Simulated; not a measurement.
The structure below was handed to an optimiser as a first guess. NbH5, start shape: pentagonal planar.

```xyz
6

Nb     0.0000     0.0000     0.0000
H      2.0419     0.0000     0.0000
H      0.6310     1.9419     0.0000
H     -1.6519     1.2002     0.0000
H     -1.6519    -1.2002     0.0000
H      0.6310    -1.9419     0.0000
```
Charge 0, spin multiplicity 1.

Calculation: CCSD(T)/def2-TZVP with def2 ECPs, restricted, no frozen orbitals.

After 5 energy evaluations the energy has fallen by 33.7 kcal/mol and the intended bonds are there, in a shape that is pentagonal planar. The end point (D5h): saddle of order 3, 1422i, 1378i, 1377i cm⁻¹. The lowest imaginary mode moves mainly H2, H4, H5, H3, H6. The symmetry of the start probably held the run here.
Followed downhill from there, the structure relaxes by a further 49.8 kcal/mol and now the bonds are those of the previous point, in a shape that is five-coordinate with largest angles of 120° and 120° (now against before: H–Nb 1.72 against 1.79 Å; sorted bond angles differing by up to 25°). The end point (C5v): saddle of order 2, 152i, 151i cm⁻¹. The lowest imaginary mode moves mainly H4, H5, H6, H3.
Pushed off the saddle, the structure relaxes by a further 25.0 kcal/mol and now the bonds are those of the previous point, in a shape that is five-coordinate with largest angles of 122° and 122° (now against before: H–Nb 1.74/1.78 against 1.72 Å; sorted bond angles differing by up to 55°). The end point (C4v): minimum.

Final distances Nb1–H2 1.743 Å, Nb1–H3 1.743 Å, Nb1–H4 1.743 Å, Nb1–H5 1.778 Å, Nb1–H6 1.743 Å; angles at Nb1 76, 76, 76, 76, 119, 119, 119, 119, 122, 122°.

Frozen orbitals beyond the core potentials: 0. Bonds are judged by distance (1.2 times the sum of covalent radii, 1.32 for bridging hydrogen, 1.5 where pieces are held stiffly; atoms across a flat four-ring of two O, N, S or halogen bridges, and doubly bridged s-block atoms, are not joined).
